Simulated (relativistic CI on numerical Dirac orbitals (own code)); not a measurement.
One change at a time: Og⁷³⁺

Base calculation: Dirac-Coulomb-Breit CI, orbitals from a KLI potential per configuration, a model potential for QED, unscaled Slater integrals.

CI space (outside the closed core [Ar] 3d10): 4s2 4p6 4d9, 4s2 4p6 4d8 4f, 4s2 4p5 4d10, 4s2 4p5 4d9 4f, 4s 4p6 4d10, 4s2 4p6 4d8 5s, 4s2 4p6 4d7 4f 5s, 4s 4p6 4d9 4f, 4s2 4p6 4d8 5p, 4s2 4p6 4d8 5d, 4s2 4p5 4d9 5s, 4s2 4p6 4d7 5s 5p, 4s2 4p6 4d8 5f, 4s 4p6 4d8 4f 5s, 4s2 4p5 4d9 5d, 4s2 4p6 4d8 6p, 4p6 4d10 4f, 4s2 4p6 4d8 6f, 4s2 4p5 4d9 5g, 4s 4p6 4d9 5p, 4s2 4p5 4d9 6s, 4s2 4p6 4d8 7p, 4s2 4p6 4d8 7f, 4s2 4p6 4d7 5s2, 4s2 4p6 4d6 4f 5s2, 4s2 4p5 4d7 4f 5s2, 4s 4p6 4d7 4f 5s2, 4p6 4d10 5s, 4p5 4d10 4f 5s. Double excitations out of closed p, d and f shells are left out; levels of such configurations are missing from the list, as are those of other unlisted configurations, and high levels can miss mixing partners.

The lowest level and the first level of each name with at least 55 % of one term (blank where a level has no safe partner in the second run):

| Level | Base (eV) | Shift (eV) |
| --- | --- | --- |
| 4s2 4p6 4d9 2D_5/2 | 0.000 | 0.000 |
| 4s2 4p6 4d9 2D_3/2 | 197.035 | -0.306 |
| 4s2 4p6 4d8 4f 4I°_15/2 | 469.799 | +0.466 |
| 4s2 4p6 4d8 4f 4H°_13/2 | 474.691 | +0.465 |
| 4s2 4p5 4d10 2P°_3/2 | 570.525 | +1.588 |
| 4s2 4p6 4d8 4f 4F°_3/2 | 596.835 | +0.369 |
| 4s2 4p6 4d8 4f 4I°_11/2 | 605.033 | +0.353 |
| 4s2 4p6 4d8 4f 2K°_13/2 | 609.266 | +0.353 |
| 4s2 4p6 4d8 4f 2I°_11/2 | 626.317 | +0.353 |
| 4s2 4p6 4d8 4f 4F°_9/2 | 663.079 | +0.158 |
| 4s2 4p6 4d8 4f 4I°_13/2 | 666.650 | +0.157 |
| 4s2 4p6 4d8 4f 2K°_15/2 | 671.245 | +0.157 |

At this charge energies of transitions that change n are usually good to better than 1 %, and those within a shell (Δn = 0) to a few per cent.

**Question.** One thing was changed in a second run, which moved the levels as shown. Which?
A. Breit term removed
B. QED terms removed
C. configuration mixing switched off

**Answer.** B. QED terms removed. QED shifts follow the density of s (and p1/2) electrons at the nucleus, so configurations move by their count of such electrons; where none moves, the smaller shifts of p3/2 electrons and of j = l + 1/2 against j = l − 1/2 set the pattern.

LS names give the leading component of a level, which can be under half, so a name can repeat, a term be missing and a line seem to break the LS rules.

Of two timed runs behind this, the shorter took 2.1 s of wall time and the longer 2.8 s, on one thread of Intel Xeon 6975P-C (Granite Rapids). The hosts were shared with other jobs, which can slow a run.
